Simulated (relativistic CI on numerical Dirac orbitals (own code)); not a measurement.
# Line list: Electric-dipole lines, Fr4+

These numbers are calculated, not measured: Dirac-Coulomb-Breit CI, separate exchange-only KLI orbitals for each configuration, QED by a radiative potential, valence Slater integrals scaled by 0.85, P86 correlation energy added to each configuration (own radial code, finite nucleus).

CI space (outside the closed core [Xe] 4f14 5d10): 6s2 6p3, 6s 6p4, 6s2 6p2 6d, 6p5, 6s2 6p2 6f, 6s2 6p2 5f, 6s2 6p2 7s, 6s 6p3 6d, 6s2 6p2 7p, 6s2 6p 5f 6d, 6s 6p3 6f, 6s2 6p2 7d, 6s2 6p2 8s, 6s2 6p 6d2, 6s2 6d3, 6s2 6d2 6f, 6s2 5f 6d2, 6s2 6d2 7s, 6s 6p 6d3. Double excitations out of closed p, d and f shells are left out; levels of such configurations are missing from the list, as are those of other unlisted configurations, and high levels can miss mixing partners. These lack a partner that the ground configuration has and come out too high: 6s2 6p2 7p, 6s 6p3 6f, 6s2 6p2 7d, 6s2 6p2 8s.

| λ vac (nm) | Lower | Upper | A (s⁻¹) | gf | Branching (%) |
| --- | --- | --- | --- | --- | --- |
| 45.990 | 6s2 6p3 2D°_3/2 [2] | 6s2 6p2 6d 4P_1/2 [67] | 4.11e+10 | 2.61e+00 | 80.8 |
| 46.000 | 6s2 6p3 2P°_3/2 [1] | 6s2 6p2 7s 2D_3/2 [44] | 1.49e+10 | 1.89e+00 | 63.9 |
| 46.113 | 6s2 6p3 2D°_5/2 [3] | 6s2 6p2 6d 2D_3/2 [76] | 1.78e+10 | 2.27e+00 | 60.4 |
| 46.453 | 6s2 6p3 2D°_3/2 [2] | 6s2 6p2 6d 4P_3/2 [64] | 2.63e+10 | 3.40e+00 | 78.6 |
| 46.524 | 6s2 6p2 6d 4F_3/2 [6] | 6s 6p3 6d 4D°_3/2 [190] | 3.12e+10 | 4.05e+00 | n/a |
| 46.609 | 6s2 6p3 2D°_3/2 [2] | 6s2 6p2 6d 2D_5/2 [61] | 1.15e+10 | 2.24e+00 | 29.1 |
| 46.922 | 6s2 6p3 2P°_3/2 [1] | 6s2 6p2 6d 4P_1/2 [39] | 3.84e+10 | 2.54e+00 | 99.0 |
| 47.026 | 6s2 6p3 2P°_3/2 [1] | 6s2 6p2 6d 2F_5/2 [38] | 1.09e+10 | 2.16e+00 | 44.2 |
| 47.318 | 6s2 6p3 2P°_1/2 [4] | 6s2 6p2 6d 2D_3/2 [82] | 1.38e+10 | 1.85e+00 | 90.7 |
| 47.378 | 6s 6p4 4P_5/2 [7] | 6s 6p3 6d 4P°_3/2 [186] | 2.34e+10 | 3.15e+00 | n/a |
| 47.489 | 6s2 6p3 2P°_3/2 [1] | 6s2 6p2 6d 4P_3/2 [34] | 3.82e+10 | 5.17e+00 | 89.3 |
| 48.217 | 6s2 6p2 6d 4F_3/2 [6] | 6s 6p3 6d 4D°_1/2 [179] | 2.60e+10 | 1.81e+00 | n/a |
| 48.248 | 6s2 6p3 2D°_5/2 [3] | 6s2 6p2 6d 2D_5/2 [61] | 2.79e+10 | 5.85e+00 | 70.9 |
| 48.277 | 6s2 6p3 2D°_5/2 [3] | 6s2 6p2 6d 2F_7/2 [60] | 3.08e+10 | 8.62e+00 | 100.0 |
| 48.285 | 6s2 6p2 6d 4F_3/2 [6] | 6s2 6p 6d2 2D°_3/2 [177] | 1.30e+10 | 1.81e+00 | 45.1 |
| 48.477 | 6s 6p4 4P_5/2 [7] | 6s 6p3 6d 4P°_5/2 [180] | 1.65e+10 | 3.49e+00 | n/a |
| 48.506 | 6s2 6p3 2P°_1/2 [4] | 6s2 6p2 6d 2D_3/2 [76] | 1.10e+10 | 1.55e+00 | 37.3 |
| 49.067 | 6s2 6p3 2P°_3/2 [1] | 6s2 6p2 6d 4P_5/2 [25] | 2.58e+10 | 5.59e+00 | 89.8 |
| 49.128 | 6s 6p4 4P_5/2 [7] | 6s 6p3 6d 4D°_5/2 [173] | 1.41e+10 | 3.07e+00 | n/a |
| 49.371 | 6s 6p4 4P_5/2 [7] | 6s 6p3 6d 4D°_7/2 [169] | 2.53e+10 | 7.40e+00 | n/a |
| 50.336 | 6s2 6p3 2P°_3/2 [5] | 6s 6p4 2P_1/2 [102] | 4.97e+10 | 3.77e+00 | 98.7 |
| 50.711 | 6s2 6p2 5f 4G°_5/2 [9] | 6s2 6p 5f 6d 4H_7/2 [198] | 1.63e+10 | 5.02e+00 | n/a |
| 50.718 | 6s2 6p3 2D°_3/2 [2] | 6s 6p4 2P_3/2 [54] | 1.12e+10 | 1.73e+00 | 35.4 |
| 51.484 | 6s2 6p2 6d 4F_3/2 [6] | 6s2 6p 6d2 4G°_5/2 [162] | 1.85e+10 | 4.40e+00 | 94.9 |
| 52.047 | 6s2 6p2 5f 2F°_7/2 [11] | 6s2 6p 5f 6d 4H_9/2 [195] | 5.69e+09 | 2.31e+00 | n/a |
| 52.664 | 6s2 6p3 2D°_5/2 [3] | 6s 6p4 2P_3/2 [54] | 1.89e+10 | 3.14e+00 | 59.6 |
| 54.003 | 6s2 6p3 2D°_3/2 [2] | 6s 6p4 2D_5/2 [52] | 8.51e+09 | 2.23e+00 | 35.6 |
| 55.771 | 6s2 6p3 2P°_3/2 [5] | 6s2 6p2 6d 2D_5/2 [92] | 3.88e+10 | 1.09e+01 | 99.7 |
| 55.824 | 6s2 6p3 2D°_3/2 [2] | 6s2 6p2 7s 2D_3/2 [44] | 7.94e+09 | 1.48e+00 | 34.2 |
| 55.845 | 6s2 6p3 2P°_1/2 [4] | 6s2 6p2 6d 2P_1/2 [53] | 2.20e+10 | 2.06e+00 | 94.7 |
| 55.860 | 6s2 6p3 2D°_3/2 [2] | 6s2 6p2 7s 2P_1/2 [43] | 1.39e+10 | 1.30e+00 | 71.3 |
| 56.074 | 6s2 6p3 2P°_3/2 [5] | 6s2 6p2 7s 2P_3/2 [90] | 3.81e+10 | 7.19e+00 | 98.2 |
| 56.216 | 6s2 6p3 2D°_5/2 [3] | 6s 6p4 2D_5/2 [52] | 1.54e+10 | 4.37e+00 | 64.2 |
| 57.342 | 6s2 6p3 2D°_3/2 [2] | 6s2 6p2 6d 2F_5/2 [38] | 1.37e+10 | 4.04e+00 | 55.7 |
| 59.340 | 6s2 6p2 6d 2F_7/2 [19] | 6s 6p3 6d 4G°_9/2 [196] | 1.83e+10 | 9.67e+00 | n/a |
| 59.938 | 6s2 6p3 2P°_1/2 [4] | 6s2 6p2 6d 2D_3/2 [51] | 1.09e+10 | 2.34e+00 | 57.9 |
| 60.409 | 6s2 6p3 2D°_5/2 [3] | 6s2 6p2 6d 2G_7/2 [35] | 1.25e+10 | 5.49e+00 | 100.0 |
| 60.602 | 6s2 6p2 6d 2F_5/2 [14] | 6s2 6p 6d2 4G°_7/2 [176] | 8.57e+09 | 3.78e+00 | 53.4 |
| 61.823 | 6s2 6p3 2P°_3/2 [1] | 6s 6p4 4P_5/2 [8] | 6.23e+09 | 2.14e+00 | 99.1 |
| 62.309 | 6s 6p4 4P_3/2 [12] | 6s 6p3 6d 4D°_5/2 [158] | 7.64e+09 | 2.67e+00 | n/a |
| 64.480 | 6s2 6p2 5f 4G°_9/2 [26] | 6s2 6p 5f 6d 4G_11/2 [188] | 8.49e+09 | 6.35e+00 | n/a |
| 67.417 | 6s2 6p2 5f 4G°_11/2 [36] | 6s2 6p 5f 6d 4I_13/2 [193] | 7.20e+09 | 6.87e+00 | n/a |
| 76.550 | 6s2 6p2 6d 4F_3/2 [6] | 6s2 6p2 6f 4G°_5/2 [93] | 3.40e+09 | 1.79e+00 | n/a |
| 78.015 | 6s2 6p2 6d 2G_9/2 [21] | 6s2 6p2 6f 2H°_11/2 [147] | 4.43e+09 | 4.85e+00 | n/a |
| 78.112 | 6s2 6p2 6d 4F_7/2 [18] | 6s2 6p2 6f 4G°_9/2 [125] | 3.59e+09 | 3.28e+00 | n/a |

Terms are leading LS components. Brackets give the number of a level in order of energy, since labels repeat. The list gives strong lines, with weight on those to low levels, without lines whose two gauges differ by over a factor of 2.5, among the lowest 200 of 887 levels, so that lines to higher ones, which can be the strongest, are missing. Levels whose partners in the same complex of configurations lie outside the list can be far off, and so can their lines. Rates are taken at the computed energies, electric ones in the length gauge.

At this charge configurations can still be misplaced by up to about 7 % of their energy. Levels and lines within the n = 5 or 6 shells can be off by up to 10 % or somewhat more, and those that change n by about 2 %, since core polarisation is missing. Levels that differ in their count of f electrons can be misplaced by several ten thousand cm⁻¹, since the correlation energy of f electrons is missing or only estimated; rates across such gaps can be off by orders of magnitude.

Question: From the table, what is the radiative lifetime of 6s2 6p2 7s 2D_3/2?

Answer: The listed rates from this level add up to about 2.28e+10 s⁻¹, 98 % of its decay; with all channels τ = 4.30e-11 s.

LS names give the leading component of a level, which can be under half, so a name can repeat, a term be missing and a line seem to break the LS rules.

Cost: the run behind this took 3.1 s of wall time on one thread of AMD EPYC 7R43 (Zen 3). The host was shared, so the time is rough.
